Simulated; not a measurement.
Results of a calculation; reference values are marked as such.
Ionisation ladder of einsteinium, from Es66+ to Es87+. Each ion is in the ground configuration listed by NIST, and IE = E(next ion) - E(this ion). Level of theory: scalar-relativistic Kohn-Sham, r2SCAN, spin-polarised, spherical densities, finite nucleus; open shells are filled with parallel spins first (spin-orbit coupling, left out, can overturn this in heavy ions); meta-GGA in the generalised Kohn-Sham scheme; Fermi nuclear charge, rms radius 5.85 fm (estimated from 0.836 A^(1/3) + 0.57 fm) (a radial shooting solver on a logarithmic mesh with Libxc functionals).

species,configuration,E (hartree),"IE, Delta-SCF (eV)",-e(HOMO) (eV),HOMO,<r> HOMO (bohr),"IE, NIST (eV)",kind,error (eV)
Es66+,[Ar] 3d10 4s2 4p3,-29936.2414,4844.5,4807.6,4p up,0.272,4700,theory,+144.5
Es67+,[Ar] 3d10 4s2 4p2,-29758.2090,4924.6,4888.5,4p up,0.271,5260,theory,-335.4
Es68+,[Ar] 3d10 4s2 4p1,-29577.2324,5002.2,4967.5,4p up,0.270,5350,theory,-347.8
Es69+,[Ar] 3d10 4s2,-29393.4055,5617.2,5585.0,4s,0.256,5600,theory,+17.2
Es70+,[Ar] 3d10 4s1,-29186.9783,5712.0,5679.5,4s up,0.255,5690,theory,+22.0
Es71+,[Ar] 3d10,-28977.0680,9083.8,8998.9,3d,0.122,8960,theory,+123.8
Es72+,[Ar] 3d9,-28643.2446,9267.1,9181.9,3d down,0.121,9140,theory,+127.1
Es73+,[Ar] 3d8,-28302.6846,9450.9,9365.5,3d down,0.121,9330,theory,+120.9
Es74+,[Ar] 3d7,-27955.3697,9635.0,9549.6,3d down,0.120,9530,theory,+105.0
Es75+,[Ar] 3d6,-27601.2896,9819.1,9733.7,3d down,0.119,9720,theory,+99.1
Es76+,[Ar] 3d5,-27240.4457,10075.3,9986.3,3d up,0.119,9910,theory,+165.3
Es77+,[Ar] 3d4,-26870.1843,10266.8,10177.4,3d up,0.118,10400,theory,-133.2
Es78+,[Ar] 3d3,-26492.8882,10458.6,10369.0,3d up,0.117,10590,theory,-131.4
Es79+,[Ar] 3d2,-26108.5405,10650.7,10561.1,3d up,0.117,10810,theory,-159.3
Es80+,[Ar] 3d1,-25717.1327,10842.8,10753.2,3d up,0.116,11010,theory,-167.2
Es81+,[Ar],-25318.6679,11963.7,11888.0,3p,0.129,11570,theory,+393.7
Es82+,[Ne] 3s2 3p5,-24879.0082,12132.9,12057.6,3p down,0.128,11740,theory,+392.9
Es83+,[Ne] 3s2 3p4,-24433.1307,12297.6,12225.0,3p down,0.128,11930,theory,+367.6
Es84+,[Ne] 3s2 3p3,-23981.2011,12534.3,12455.6,3p up,0.127,12110,theory,+424.3
Es85+,[Ne] 3s2 3p2,-23520.5738,12706.5,12628.2,3p up,0.127,13810,theory,-1103.5
Es86+,[Ne] 3s2 3p1,-23053.6194,12874.1,12798.5,3p up,0.127,14030,theory,-1155.9
Es87+,[Ne] 3s2,-22580.5050,14503.9,14442.2,3s,0.123,14460,theory,+43.9

Reference values: NIST Atomic Spectra Database (exp. = measured, semi-emp. = semi-empirical, theory = theoretical value adopted there). The ionisation energy per charge of the ion left behind rises most, in proportion, at Es71+ ([Ar] 3d10), from 80.450 to 126.16 eV. Open shells are spherical and high-spin; term and fine-structure splittings are not resolved. Spin-orbit splitting is averaged out at the scalar-relativistic level.

Timing: 23 timed runs behind this needed 0.1 to 0.24 s of wall time each (median 0.16 s), on one thread (processor not recorded).
